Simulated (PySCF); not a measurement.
Distorted geometries of Eu(CH3)3

Eu(CH3)3 (singlet in the valence; each metal's 4f electrons, 6 of them, lie in its core potential, out of spins and levels). PySCF 2.14.0, RKS TPSS, Eu lcecp-1-SVP with ECP52, C def2-SVP, H def2-SVP; non-relativistic Hamiltonian with scalar-relativistic core potentials where named; density fitting; no spin-orbit coupling. Relaxed geometry:

```xyz
13

Eu    0.0000    0.0000   -0.8855
C     2.2341    0.0022    0.0415
H     3.0345    0.2970   -0.6753
H     2.3071    0.7129    0.8945
H     2.5191   -0.9969    0.4382
C    -1.1190    1.9336    0.0415
H    -1.7744    2.4795   -0.6753
H    -1.7709    1.6416    0.8945
H    -0.3962    2.6800    0.4382
C    -1.1151   -1.9359    0.0415
H    -1.2601   -2.7764   -0.6753
H    -0.5362   -2.3544    0.8945
H    -2.1229   -1.6831    0.4382
```

Q: Order these distorted geometries by energy above the relaxed one, lowest first.
A.
```xyz
13

Eu    0.1311    0.1515   -0.8508
C     2.1330   -0.0625    0.1220
H     3.0466    0.4667   -0.7356
H     2.1890    0.6244    0.8933
H     2.4257   -0.8315    0.3436
C    -1.1888    1.9205    0.1566
H    -1.7608    2.4397   -0.6503
H    -1.7740    1.6138    0.9868
H    -0.3709    2.6236    0.4407
C    -0.9591   -1.8364    0.0363
H    -1.2459   -2.8158   -0.5788
H    -0.5417   -2.5483    0.7336
H    -2.0842   -1.7456    0.3139
```
B.
```xyz
13

Eu    0.0026   -0.0688   -0.8709
C     2.2106   -0.0118    0.0289
H     3.0418    0.3095   -0.6821
H     2.3630    0.7259    0.9212
H     2.4829   -1.0302    0.4676
C    -1.1653    1.9625    0.0173
H    -1.8137    2.4959   -0.7314
H    -1.7833    1.6470    0.8975
H    -0.3360    2.6930    0.5013
C    -1.0652   -1.9627    0.0377
H    -1.2816   -2.8018   -0.6715
H    -0.5137   -2.3582    0.8834
H    -2.1422   -1.6004    0.4122
```
C.
```xyz
13

Eu    0.0614   -0.1039   -0.8331
C     2.2222    0.0264    0.0771
H     3.1189    0.3709   -0.8083
H     2.4339    0.4982    0.8387
H     2.5237   -0.9181    0.4882
C    -1.1322    1.9580    0.0385
H    -1.5735    2.5202   -0.7725
H    -1.8510    1.4622    1.0817
H    -0.4086    2.8899    0.1245
C    -0.9491   -1.8493    0.0716
H    -1.5125   -2.9345   -0.5900
H    -0.4954   -2.3952    1.0147
H    -2.4378   -1.5248    0.4803
```

A: B (0.39 eV), A (3.40 eV), C (5.35 eV).

Q: Which forces (eV/Å) act in the one that lies 5.35 eV up?

A: 
```
Eu    0.11   2.75  -0.98
C     0.18  -3.77 -10.04
H    -2.27  -1.03   2.28
H     2.11   6.60   8.37
H     0.49  -1.94  -0.36
C     1.06  -1.04   1.89
H    -2.27  -0.33  -0.75
H     1.95   2.40  -3.13
H    -0.46  -1.68   1.65
C    -5.85  -5.32   1.41
H     1.98   2.91   1.52
H    -0.91   0.86  -1.20
H     3.88  -0.42  -0.66
```
Forces carry noise of the integration grid, about 0.01 to 0.03 eV/Å.

No frequency check is given that shows the relaxed geometry to be a minimum. An lcecp potential fixes the number of 4f electrons, so in runs with it no electron can move into or out of that shell.

Time and hardware: 4 timed runs behind this (inputs of 13 atoms) took 8.1 s to 2.2 min of wall time each, on 2 threads of Intel Xeon 6975P-C (Granite Rapids). The hosts were shared with other jobs.
